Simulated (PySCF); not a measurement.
Method: B3LYP-D3(BJ)/def2-TZVP // PBE-D3(BJ)/def2-SVP (PySCF 2.14.0). Gas-phase values, no solvent. B3LYP has the VWN-RPA correlation part, as in Gaussian. 

Reference species: [Mo(Cl)6] (neutral, multiplicity 1).

```json
{
 "HOMO–LUMO gap": "2.82 eV",
 "LUMO": "-6.09 eV"
}
```

Changed species: [Mo(Cl)2(CH3)4] (4 of 6 Cl replaced by CH3; the reference has 0 of 6 Cl replaced by CH3).

### Question
Give the shifts of the HOMO–LUMO gap and LUMO.

### Answer
the HOMO–LUMO gap increases by 0.19 eV, to 3.01 eV; the LUMO goes up by 1.91 eV, to -4.18 eV.
